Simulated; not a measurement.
Spin polarisation of the 5f11 shell in the fermium ion Fm3+. Start: [Rn] 5f(up 5.5, down 5.5); electrons of 5f are moved from spin down to spin up, other shells keep equal spins. Method: scalar-relativistic Kohn-Sham, BLYP, spin-polarised, spherical densities, point nucleus; computed with a radial shooting solver on a logarithmic mesh with Libxc functionals.

moment (Bohr magnetons)  E - E(0) (eV)  e(5f up) (eV)  e(5f down) (eV)  6p down minus up (eV)  6s down minus up (eV)  5d down minus up (eV)
0                                0.000        -34.627          -34.627                 0.000                 0.000                  0.000
0.75                            -0.084        -34.847          -34.398                  0.269                  0.391                  0.477
1.5                             -0.336        -35.057          -34.160                  0.538                  0.782                  0.953
2.25                            -0.757        -35.257          -33.913                  0.807                  1.172                  1.430
3                               -1.345        -35.448          -33.656                  1.076                  1.561                  1.905

At moment 3 the spin-polarisation energy is -1.345 eV and the 5f exchange splitting 1.792 eV, that is 0.597 eV per Bohr magneton; E = -I m^2/4 would give I = 0.598 eV.

Run times: 5 timed runs behind this took 0.36 to 0.39 s of wall time each (median 0.37 s), on one thread (processor not recorded).
